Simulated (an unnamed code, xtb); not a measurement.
# Two structures of C2H9BSi3

We compare a, a singlet given by its coordinates, with b, `B[Si@@H](C#C)[SiH2][SiH3]`, a singlet. Both are isolated molecules in the gas phase, relaxed with r2SCAN-D4/def2-SVP; the shapes shown needn't be the lowest conformers.

a (Å):

| atom | x (Å) | y (Å) | z (Å) |
| --- | --- | --- | --- |
| C | -0.4735 | 1.9649 | -0.8570 |
| C | -1.1882 | 3.0272 | -0.7760 |
| B | -2.1214 | 1.8563 | -0.1779 |
| Si | -1.4800 | 0.0310 | 0.4820 |
| Si | -0.4046 | -1.1418 | -1.2564 |
| Si | 0.8488 | 0.8181 | -1.5349 |
| H | -2.2592 | 1.9910 | 1.0385 |
| H | -3.0800 | 1.5290 | -0.8549 |
| H | -2.6653 | -0.6260 | 1.1149 |
| H | -0.4056 | 0.1970 | 1.5150 |
| H | 0.3624 | -2.3780 | -0.9161 |
| H | -1.2687 | -1.3828 | -2.4532 |
| H | 2.0552 | 0.8755 | -0.6553 |
| H | 1.2165 | 1.2780 | -2.9073 |
| H | -1.2803 | 4.0814 | -1.0245 |

Close contacts (Å): C1–C2 1.28, C1–B3 1.79, C1–Si6 1.88, C2–B3 1.61, B3–Si4 2.04, Si4–Si5 2.36, Si5–Si6 2.34, C2–H15 1.09, B3–H7 1.23, B3–H8 1.22, Si4–H9 1.50, Si4–H10 1.50, Si5–H11 1.49, Si5–H12 1.50, Si6–H13 1.49, Si6–H14 1.49.

b (Å):

```xyz
15

C     1.6441    1.9889    1.1365
C     2.6674    2.3553    0.5773
B    -0.2719   -0.4578    2.2125
Si    0.1071    1.4272    1.9453
Si   -1.4811    0.9415    0.2073
Si   -0.5618    1.6731   -1.8211
H    -1.2545   -0.7676    2.8434
H     0.3607   -1.2992    1.6237
H    -0.4729    2.4920    2.8092
H     3.5704    2.6766    0.0888
H    -2.7986    1.5601    0.5491
H    -1.6907   -0.5450    0.1332
H    -0.2513    3.1308   -1.7355
H    -1.5173    1.4416   -2.9482
H     0.6927    0.9063   -2.0781
```

Question: Estimate which is lower in electronic energy at CCSD(T)/def2-SVP + ΔMP2/def2-TZVPP, and by roughly how much.

Answer: The CCSD(T)/def2-SVP + ΔMP2/def2-TZVPP calculation puts structure a lower, by 9.6 kcal/mol.

How the difference moves with the method:

| level | geometry | E(b) − E(a) (kcal/mol) | departure from the last row (kcal/mol) | job, with rough time for the two |
| --- | --- | --- | --- | --- |
| r2SCAN-D4/def2-SVP | r2SCAN-D4/def2-SVP | +18.8 | +9.2 | optimisation, 14 min |
| HF/def2-SVP | r2SCAN-D4/def2-SVP | −4.8 | −14.4 | part of the CCSD(T) run |
| MP2/def2-SVP | r2SCAN-D4/def2-SVP | +14.2 | +4.6 | part of the CCSD(T) run |
| CCSD(T)/def2-SVP | r2SCAN-D4/def2-SVP | +10.5 | +0.8 | single point |
| CCSD(T)/def2-SVP + ΔMP2/def2-TZVPP | r2SCAN-D4/def2-SVP | +9.6 |  | single point, 3.9 min |

HF/def2-SVP puts the two in the other order. The largest departure from CCSD(T)/def2-SVP + ΔMP2/def2-TZVPP is that of HF/def2-SVP, 14.4 kcal/mol. Levels run at GFN2-xTB geometries aren't shown. The last row adds to CCSD(T) the change of the MP2 difference between the two basis sets, here −0.8 kcal/mol.

With thermal terms from frequencies at re-optimised GFN2-xTB minima (ideal gas, soft modes damped towards free rotors, one conformer each, 298.15 K, 1 atm): the zero-point term adds −1.1 kcal/mol; ΔH is +9.6 and ΔG +6.4 kcal/mol.

The correlated steps freeze 18 core orbitals. Mirror images aren't counted in ΔG. Run with the unnamed code, xtb 6.7.1; the last row on 2 threads of Intel(R) Xeon(R) Processor @ 2.50GHz (Skylake/Cascade Lake) on a shared host.

Wall times with 15 atoms in the input: unnamed code (10 runs), 2.3 s to 8.2 min each. They ran on 2 threads of Intel Xeon at 2.5 GHz (Skylake/Cascade Lake). The times give a sense of scale. The machines were shared with other jobs. The unnamed code was a development build.
